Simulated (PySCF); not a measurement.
Compound: C3H9BO.
Numbering: `[BH2:1][O:2][CH:3]([CH3:4])[CH3:5]` (hydrogens: H6, H7 on B1; H8 on C3; H9, H10, H11 on C4; H12, H13, H14 on C5)

Cartesian coordinates in Å at the PBE0-D3(BJ)/def2-SVP level; atoms count from 1:
```
atom  x, y, z in Å
B1     2.000   -0.632   -0.484
O2     0.747   -0.782   -0.042
C3    -0.244    0.237   -0.138
C4    -0.688    0.603    1.265
C5    -1.377   -0.278   -1.002
H6     2.352    0.412   -0.999
H7     2.747   -1.573   -0.344
H8     0.216    1.119   -0.620
H9     0.155    0.995    1.852
H10   -1.476    1.370    1.234
H11   -1.084   -0.284    1.782
H12   -1.808   -1.191   -0.563
H13   -1.017   -0.521   -2.013
H14   -2.172    0.477   -1.089
```

Method used: PBE0-D3(BJ)/def2-SVP geometry optimisation, gas phase in PySCF.

Take the most abundant isotopes and a rigid rotor. The values belong to one conformer with, in the numbering `[BH2:1][O:2][CH:3]([CH3:4])[CH3:5]`, H–B1–O2–C3 0° and 180°, B1–O2–C3–C4 -119°.

Q: Give the principal moments of inertia and the rotational constants in MHz.

A: Ia = 66.14, Ib = 129.08, Ic = 172.03 u·Å²; 505379 MHz·u·Å²/I gives A = 7641, B = 3915, C = 2938 MHz.

Q: What kind of rotor is it?

A: An asymmetric top; Ray's κ = -0.584.

Q: What does the inertial defect say?

A: Not planar: Δ = Ic − Ia − Ib = -23.19 u·Å². For a rigid frame Δ = −2 Σ m c², so Σ m c² = 11.60 u·Å² lies off the ab plane: 7.36 from hydrogen and 4.24 from heavier atoms. The atom farthest from that plane is 1.40 Å away.

Q: Give the other two planar moments, Paa and Pbb, and the rms extents of the mass along the axes.

A: Paa = Σ m a² = (Ib + Ic − Ia)/2 = 117.48 and Pbb = Σ m b² = (Ia + Ic − Ib)/2 = 54.55 u·Å². With the mass M = 72.07 u, the rms extents √(P/M) along a, b and c are 1.28, 0.87, 0.40 Å.

Q: List the rotational levels J(Ka,Kc) to J = 2 (MHz).

A: Above 0(0,0):
J = 1: 1(0,1) 6853, 1(1,1) 10579, 1(1,0) 11556
J = 2: 2(0,2) 20391, 2(1,2) 23307, 2(1,1) 26240, 2(2,1) 37417, 2(2,0) 37585
Those of J = 1 are B + C, A + C and A + B.

Q: Which types of transition are allowed, and where do some lines up to J = 4 fall?

A: The dipole components are |μa| = 1.80 D, |μb| = 0.00 D, |μc| = 0.71 D; the mirror of this Cs structure is the ac plane, so μb vanishes by symmetry and there are no b-type lines. Intensities carry the squares of the components, which stand as 1.00 : 0.16 (a : c). Some lines, for components of 0.1 D or more:

```csv
type,branch,"J(Ka,Kc)",MHz,lower level (cm⁻¹)
a,Q,"1(1,0) ← 1(1,1)",978,0.353
a,Q,"2(1,1) ← 2(1,2)",2933,0.777
c,Q,"2(2,1) ← 2(1,1)",11177,0.875
c,R,"1(1,0) ← 0(0,0)",11556,0.000
a,R,"2(1,1) ← 1(1,0)",14684,0.385
a,R,"3(0,3) ← 2(0,2)",19916,0.680
a,R,"3(1,2) ← 2(1,1)",21909,0.875
a,R,"4(3,2) ← 3(3,1)",27701,2.640
a,R,"4(1,3) ← 3(1,2)",28970,1.606
c,R,"3(2,2) ← 2(1,2)",34668,0.777
c,R,"3(3,0) ← 2(2,0)",41579,1.254
c,R,"4(2,3) ← 3(1,3)",42953,1.411
```

Q: Estimate the classical rotational partition function at 10 K, 25 K and 100 K.

A: Point group Cs, symmetry number σ = 1; q = (√π/σ)·√((kT/h)³/(ABC)), k/h = 20836.6 MHz/K: 569 at 10 K, 2250 at 25 K, 18000 at 100 K.

No PBE0-D3(BJ)/def2-SVP frequencies stand behind this structure, so it isn't proved a minimum. Constants of a rigid frame at the computed geometry: no zero-point averaging, no centrifugal distortion. A rigid rotor knows nothing of internal rotation, which can split or shift real lines. Quadrupole hyperfine structure (11B) is left out.

Time and hardware: the PBE0-D3(BJ)/def2-SVP geometry optimisation behind this (14 atoms in its input) took 45 s of wall time on one thread (processor not recorded).
